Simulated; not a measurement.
```yaml
crystal:
  periodic: [false, false, false]
  atoms:
    - {symbol: Co, position_ang: [0.874235, 0.033531, 0.989416]}
    - {symbol: O, position_ang: [0.747424, -0.477570, 2.936803]}
    - {symbol: H, position_ang: [0.888950, -1.340329, 2.694867]}
    - {symbol: H, position_ang: [-0.149037, -0.439930, 3.015311]}
    - {symbol: O, position_ang: [2.801451, 0.629020, 1.074794]}
    - {symbol: H, position_ang: [2.524439, 1.487575, 1.167288]}
    - {symbol: H, position_ang: [2.992895, 0.582046, 0.195756]}
    - {symbol: O, position_ang: [-0.979679, -0.118419, 0.903677]}
    - {symbol: C, position_ang: [-1.645704, 0.693974, 0.377254]}
    - {symbol: C, position_ang: [-2.876234, 0.269374, -0.109886]}
    - {symbol: C, position_ang: [-1.291642, 1.942571, 0.190176]}
    - {symbol: C, position_ang: [-0.164747, 2.438748, 0.568699]}
    - {symbol: C, position_ang: [0.075660, 3.821691, 0.385709]}
    - {symbol: F, position_ang: [0.153753, 4.394070, 1.487358]}
    - {symbol: F, position_ang: [-0.812933, 4.388465, -0.273443]}
    - {symbol: F, position_ang: [1.156407, 3.992922, -0.205109]}
    - {symbol: O, position_ang: [0.728404, 1.878801, 1.089326]}
    - {symbol: H, position_ang: [-3.216819, -0.516896, 0.438938]}
    - {symbol: H, position_ang: [-2.734734, -0.057520, -1.068502]}
    - {symbol: H, position_ang: [-3.569811, 1.013836, -0.134697]}
    - {symbol: H, position_ang: [-1.949728, 2.561583, -0.258989]}
    - {symbol: O, position_ang: [1.034404, -1.823290, 0.945305]}
    - {symbol: C, position_ang: [0.689837, -2.483898, 0.035104]}
    - {symbol: C, position_ang: [0.518390, -3.840242, 0.285604]}
    - {symbol: C, position_ang: [0.460389, -2.016108, -1.164540]}
    - {symbol: C, position_ang: [0.626475, -0.781211, -1.507427]}
    - {symbol: C, position_ang: [0.235173, -0.387375, -2.811240]}
    - {symbol: F, position_ang: [-0.826958, 0.269655, -2.735438]}
    - {symbol: F, position_ang: [0.024305, -1.348421, -3.573057]}
    - {symbol: F, position_ang: [1.089070, 0.337319, -3.337195]}
    - {symbol: O, position_ang: [1.023346, 0.110269, -0.856448]}
    - {symbol: H, position_ang: [-0.218252, -3.962171, 0.982880]}
    - {symbol: H, position_ang: [1.372663, -4.222238, 0.693097]}
    - {symbol: H, position_ang: [0.276388, -4.370326, -0.547771]}
    - {symbol: H, position_ang: [0.142209, -2.659506, -1.873603]}
basis:
  gaussian: {orbitals: "6-31G*"}
total_charge: -1
hamiltonian: {xc: {name: PBE}, dispersion: d4}
output: {forces: true}
```

```sh
$ dft run in.yaml --threads 2 --pin off --events-out ev --progress --plain --max-ram 22528MiB --backend cuda --devices 0, --max-vram 18GiB
```

Shortened log:

```
Functional definition: PBE
4120 factors; their error is unknown
mean field evaluation 1: about -76669.1834 eV, gradient 1.6e2 eV
mean field evaluation 2: about -76330.2052 eV, gradient 4.5e2 eV
mean field evaluation 4: about -76646.3504 eV, gradient 2.2e2 eV
mean field evaluation 8: about -76713.6883 eV, gradient 3.5e1 eV
mean field evaluation 16: about -76714.5708 eV, gradient 2.1e1 eV
mean field evaluation 32: about -76704.8800 eV, gradient 6.2e1 eV
mean field evaluation 64: about -76713.7885 eV, gradient 3.4e1 eV
mean field -76716.28576395 eV, -2819.2715016589 hartree, gradient 1.8e-5 eV, S^2 0.000000; 4 other end points of the search recorded, 0 dependent functions left out
reference -76716.28582845 eV, -2819.2715040294 hartree; 101, 101 occupied and 289, 289 virtual orbitals, 4120 factors
Total energy: -76717.70400938 eV, -2819.3236212171 hartree
Atom 0 at     0.874235     0.033531     0.989416 Å, force    -0.288068    -0.093697    -0.243171 eV/Å
Atom 1 at     0.747424    -0.477570     2.936803 Å, force     3.790519     3.923840     2.093917 eV/Å
Atom 2 at     0.888950    -1.340329     2.694867 Å, force     1.002752    -4.616917    -1.229708 eV/Å
Atom 3 at    -0.149037    -0.439930     3.015311 Å, force    -4.931514     0.525705     0.488977 eV/Å
Atom 4 at     2.801451     0.629020     1.074794 Å, force     1.671004    -3.757129     4.137294 eV/Å
Atom 5 at     2.524439     1.487575     1.167288 Å, force    -1.437949     4.570411     0.745208 eV/Å
Atom 6 at     2.992895     0.582046     0.195756 Å, force     1.092220    -0.599110    -4.863020 eV/Å
Atom 7 at    -0.979679    -0.118419     0.903677 Å, force     5.487332    -7.844533     5.705957 eV/Å
Atom 8 at    -1.645704     0.693974     0.377254 Å, force    -3.815832     2.967240    -2.068131 eV/Å
Atom 9 at    -2.876234     0.269374    -0.109886 Å, force    -1.260718    -0.430005    -0.867479 eV/Å
Atom 10 at    -1.291642     1.942571     0.190176 Å, force    -2.240997     1.504812    -0.962149 eV/Å
Atom 11 at    -0.164747     2.438748     0.568699 Å, force    -3.726617     4.015952    -2.636975 eV/Å
Atom 12 at     0.075660     3.821691     0.385709 Å, force    -1.220216    -4.117169     0.051862 eV/Å
Atom 13 at     0.153753     4.394070     1.487358 Å, force     0.654786     4.129952     7.622808 eV/Å
Atom 14 at    -0.812933     4.388465    -0.273443 Å, force    -5.846840     3.944539    -4.358143 eV/Å
Atom 15 at     1.156407     3.992922    -0.205109 Å, force     7.489449     1.372097    -4.001806 eV/Å
Atom 16 at     0.728404     1.878801     1.089326 Å, force     9.023379    -5.429760     5.205281 eV/Å
Atom 17 at    -3.216819    -0.516896     0.438938 Å, force    -1.376271    -2.753282     1.867328 eV/Å
Atom 18 at    -2.734734    -0.057520    -1.068502 Å, force     0.143044    -1.304194    -3.393451 eV/Å
Atom 19 at    -3.569811     1.013836    -0.134697 Å, force    -2.511007     2.514242    -0.106449 eV/Å
Atom 20 at    -1.949728     2.561583    -0.258989 Å, force    -2.375258     2.144700    -1.646329 eV/Å
Atom 21 at     1.034404    -1.823290     0.945305 Å, force     3.459373     6.294119     9.485446 eV/Å
Atom 22 at     0.689837    -2.483898     0.035104 Å, force    -1.749515    -3.859021    -4.988571 eV/Å
Atom 23 at     0.518390    -3.840242     0.285604 Å, force    -0.271449    -1.270025     0.170277 eV/Å
Atom 24 at     0.460389    -2.016108    -1.164540 Å, force    -0.396450    -3.026000    -1.025629 eV/Å
Atom 25 at     0.626475    -0.781211    -1.507427 Å, force    -1.645735    -2.739876    -4.777148 eV/Å
Atom 26 at     0.235173    -0.387375    -2.811240 Å, force     0.407272    -1.636667     4.098612 eV/Å
Atom 27 at    -0.826958     0.269655    -2.735438 Å, force    -7.054544     4.595513     0.133084 eV/Å
Atom 28 at     0.024305    -1.348421    -3.573057 Å, force    -1.341111    -6.375303    -5.302103 eV/Å
Atom 29 at     1.089070     0.337319    -3.337195 Å, force     6.013970     5.174945    -3.848341 eV/Å
Atom 30 at     1.023346     0.110269    -0.856448 Å, force     4.846036     8.792013     5.795922 eV/Å
Atom 31 at    -0.218252    -3.962171     0.982880 Å, force    -2.576878    -0.723091     2.502115 eV/Å
Atom 32 at     1.372663    -4.222238     0.693097 Å, force     2.970334    -1.590946     1.476833 eV/Å
Atom 33 at     0.276388    -4.370326    -0.547771 Å, force    -0.835632    -1.924519    -2.820070 eV/Å
Atom 34 at     0.142209    -2.659506    -1.873603 Å, force    -1.148873    -2.378837    -2.442246 eV/Å
Dipole moment:    -0.015384     0.043849     0.044534 e Å
```

Run time 15 s (2 threads of AMD EPYC 7R13 on a shared host and a share (18 GiB) of an NVIDIA H100 80GB HBM3), peak host memory 1.1 GiB.

The 6-31G sets use Cartesian d functions. The highest occupied level of an anion often lies above zero with these methods, and sets without diffuse functions describe the outer electron poorly. This restricted singlet of an open-shell metal wasn't tested against broken symmetry or higher spin.

The dipole of an ion depends on the origin.
